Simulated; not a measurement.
Q: Np40+, 53 electrons, occupied as [Kr] 4d10 4f7. Method: scalar-relativistic Kohn-Sham, LDA (Slater exchange, VWN5 correlation), spin-polarised, spherical densities, finite nucleus; open shells are filled with parallel spins first (spin-orbit coupling, left out, can overturn this in heavy ions); Fermi nuclear charge, rms radius 5.7436 fm; computed with a radial shooting solver on a logarithmic mesh with Libxc functionals. Some entries of the table are withheld. Estimate them.

orbital  occ.  eigenvalue (eV)  <r^2> (bohr^2)  r(max) (bohr)
1s down     1        -120509.4       0.0002543       0.007979
1s up       1        -120509.4       0.0002543       0.007979
2s up       1        -23898.70        0.003792        0.04755
2s down     1        -23898.03        0.003791        0.04754
2p up       3        -20072.15        0.003405        0.04071
2p down     3        -20071.55        0.003404        0.04071
3s up       1        -7203.333         0.02414         0.1345
3s down     1        -7192.426         0.02410         0.1344
3p up       3        -6140.940         0.02589         0.1374
3p down     3        -6129.482         0.02584         0.1373
3d up       5        -5235.748         0.02151         0.1122
3d down     5        -5226.647         0.02145         0.1121
4s up       1        -2885.515          0.1043         0.2940
4s down     1        -2870.478          0.1046         0.2941
4p up       3        -2520.245          0.1186         0.3122
4p down     3        -2506.265          0.1190         0.3124
4d up       5        -2168.464             (1)         0.3108
4d down     5        -2154.647             (2)         0.3112
4f up       7        -1820.011          0.1083         0.2608
4f down     0        -1803.983          0.1091         0.2613
5s up       0        -1515.967          0.3404         0.5568
5s down     0        -1509.054          0.3424         0.5582
5p up       0        -1366.082          0.3881         0.5962
5p down     0        -1359.937          0.3905         0.5978

A: 
(1) 4d up <r^2> (bohr^2): 0.1229
(2) 4d down <r^2> (bohr^2): 0.1235

Timing: the run behind this took 0.22 s (wall time) on one thread (processor not recorded).
